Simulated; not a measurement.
Reaction (redistribution): `F[SiH]1[CH2][GaH]1` + `CO[Si](C)(O)Br` → `Br[SiH]1[CH2][GaH]1` + `CO[Si](C)(O)F`

Program: an electronic-structure code. Geometries: PBE0-D4/def2-TZVP. ΔE: electronic, gas phase. CCSD(T)/CBS adds triple-zeta CCSD(T) − MP2 to the extrapolated MP2 energy (def2 sets, frozen cores). DFT in def2-TZVPP. B3LYP here is the variant with VWN-RPA as its local correlation; programs differ in this. For Br, Ga outer-core shells are correlated without core-valence functions, which leaves a few kJ/mol of doubt a bond. Scalar relativity is left out up to krypton. One conformer a species, not always the lowest.

(1) Is it downhill or uphill in electronic energy at CCSD(T)/CBS, and by how much? (Estimate.)

(2) What do these levels give: PBE-D4, r2SCAN-D4, B3LYP-D4, ωB97X-V, ωB97M-V, B2PLYP, PBE, CCSD(T)/def2-TZVPP, HF/def2-QZVPP, MP2/def2-QZVPP, SCS-MP2/def2-QZVPP, HF/CBS(def2)? (Estimate.)

Largest T1 diagnostic among the species: 0.014.

Answers

(1) Computed: Downhill: ΔE = -18.9 kJ/mol.

(2) Computed: PBE-D4 -14.6, r2SCAN-D4 -17.8, B3LYP-D4 -17.2, ωB97X-V -18.5, ωB97M-V -16.6, B2PLYP -19.1, PBE -15.8, CCSD(T)/def2-TZVPP -21.0, HF/def2-QZVPP -29.2, MP2/def2-QZVPP -17.7, SCS-MP2/def2-QZVPP -19.2, HF/CBS(def2) -29.2 kJ/mol.

From PBE to PBE0 (25 % exact exchange), in def2-TZVPP and without D4, ΔE moves by −4.6 kJ/mol. In def2-TZVPP, CCSD(T) changes the Hartree–Fock value by +8.4 kJ/mol (the triples alone add +1.9 kJ/mol) and MP2 changes it by +10.4 kJ/mol.

Wall-clock times of runs on species here (8 to 13 atoms): PBE-D4/def2-TZVPP single point (4 runs), 2.4 to 7.5 s each on 2 to 4 threads, plus one NVIDIA H100 GPU for 2 of the runs; PBE0-D4/def2-TZVP vibrational analysis (2 runs), 2.9 min each on 2 to 4 threads. They ran on AMD EPYC 7R13 or Arm Neoverse V1 (where recorded). Some hosts and some GPUs were shared, and the program was a development build.
